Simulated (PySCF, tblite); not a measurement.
C6H9N3OSi.
Structure used (GFN2-xTB), in Å, numbered top down from 1:
```xyz
20
C6H9N3OSi angstrom
C      3.6987   -0.6330   -0.0413
C      2.6536    0.1785   -0.0500
N      1.3447   -0.2881   -0.0845
N      1.0626   -1.6104   -0.1150
N     -0.1948   -1.7691   -0.1437
C     -0.7856   -0.5493   -0.1327
C     -2.1909   -0.2089   -0.1547
C     -3.1784   -1.3330   -0.1947
O     -2.5017    0.9725   -0.1392
C      0.2034    0.4312   -0.0940
Si    -0.2222    2.2620   -0.0676
H      4.7006   -0.2473   -0.0135
H      3.5662   -1.7005   -0.0612
H      2.7258    1.2555   -0.0298
H     -3.0263   -1.9717    0.6730
H     -4.1945   -0.9482   -0.2072
H     -2.9914   -1.9402   -1.0781
H     -0.9089    2.5593    1.1798
H      1.0906    2.9431   -0.0269
H     -0.8567    2.6085   -1.3299
```

Level of theory: PBE0/pcSseg-1 in PySCF (dipole) on a GFN2-xTB geometry, gas phase.

Take the most abundant isotopes and a rigid rotor. The values belong to one conformer with, in the numbering `[CH2:1]=[CH:2][n:3]1[n:4][n:5][c:6]([C:7]([CH3:8])=[O:9])[c:10]1[SiH3:11]`, C1–C2–N3–N4 0°, N5–C6–C7–C8 0°.

(1) What are A, B and C (MHz)?

(2) What kind of rotor is it?

(3) What does the inertial defect say?

(4) Give the other two planar moments, Paa and Pbb, and the rms extents of the mass along the axes.

(5) Which types of transition are allowed, and where do some lines up to J = 3 fall?

(6) Estimate the classical rotational partition function at 200 K, 298.15 K and 500 K.

Answers

(1) Ia = 310.58, Ib = 666.15, Ic = 967.28 u·Å²; 505379 MHz·u·Å²/I gives A = 1627, B = 758.7, C = 522.5 MHz.

(2) An asymmetric top. Ray's parameter κ = (2B − A − C)/(A − C) = -0.572; −1 is the prolate and +1 the oblate limit.

(3) Not planar: Δ = Ic − Ia − Ib = -9.45 u·Å². For a rigid frame Δ = −2 Σ m c², so Σ m c² = 4.72 u·Å² lies off the ab plane, practically all of it from hydrogen. The atom farthest from that plane is 1.26 Å away.

(4) Paa = Σ m a² = (Ib + Ic − Ia)/2 = 661.43 and Pbb = Σ m b² = (Ia + Ic − Ib)/2 = 305.85 u·Å². With the mass M = 167.05 u, the rms extents √(P/M) along a, b and c are 1.99, 1.35, 0.17 Å.

(5) The dipole components are |μa| = 1.34 D, |μb| = 0.84 D, |μc| = 0.00 D; the mirror of this Cs structure is the ab plane, so μc vanishes by symmetry and there are no c-type lines. The squared components, which scale the intensities, stand as 1.00 : 0.40 (a : b). Some lines, for components of 0.1 D or more:

```csv
type,branch,"J(Ka,Kc)",MHz,lower level (cm⁻¹)
a,Q,"2(1,1) ← 2(1,2)",709,0.149
b,Q,"1(1,0) ← 1(0,1)",1105,0.043
a,R,"1(0,1) ← 0(0,0)",1281,0.000
b,Q,"2(1,1) ← 2(0,2)",1383,0.127
b,R,"3(1,2) ← 2(2,1)",1563,0.260
b,R,"2(0,2) ← 1(1,1)",1652,0.072
b,R,"1(1,1) ← 0(0,0)",2150,0.000
a,R,"2(1,2) ← 1(1,1)",2326,0.072
b,Q,"3(2,1) ← 3(1,2)",2482,0.312
a,R,"2(0,2) ← 1(0,1)",2520,0.043
b,Q,"2(2,0) ← 2(1,1)",2648,0.173
a,R,"2(1,1) ← 1(1,0)",2798,0.080
b,R,"2(1,2) ← 1(0,1)",3195,0.043
a,R,"3(1,3) ← 2(1,2)",3465,0.149
a,R,"3(0,3) ← 2(0,2)",3684,0.127
b,Q,"3(2,2) ← 3(1,3)",3693,0.265
a,R,"3(2,2) ← 2(2,1)",3843,0.260
a,R,"3(2,1) ← 2(2,0)",4003,0.261
b,R,"3(1,3) ← 2(0,2)",4139,0.127
a,R,"3(1,2) ← 2(1,1)",4169,0.173
b,Q,"3(3,0) ← 3(2,1)",4761,0.395
b,Q,"3(3,1) ← 3(2,2)",4958,0.388
b,R,"2(2,1) ← 1(1,0)",5404,0.080
b,R,"3(2,2) ← 2(1,1)",6449,0.173
b,R,"3(2,1) ← 2(1,2)",7359,0.149
b,R,"3(3,1) ← 2(2,0)",8759,0.261
```

(6) Point group Cs, symmetry number σ = 1; q = (√π/σ)·√((kT/h)³/(ABC)), k/h = 20836.6 MHz/K: 594000 at 200 K, 1080000 at 298.15 K, 2350000 at 500 K.

Its GFN2-xTB frequencies are all real (lowest 52 cm⁻¹). Zero-point vibration and centrifugal distortion are left out. A rigid rotor knows nothing of internal rotation, which can split or shift real lines. Quadrupole hyperfine structure (14N) is left out.

Time and hardware: one of the runs behind this, the PBE0/pcSseg-1 NMR shielding run (20 atoms in its input), took 52 s on one thread (processor not recorded).
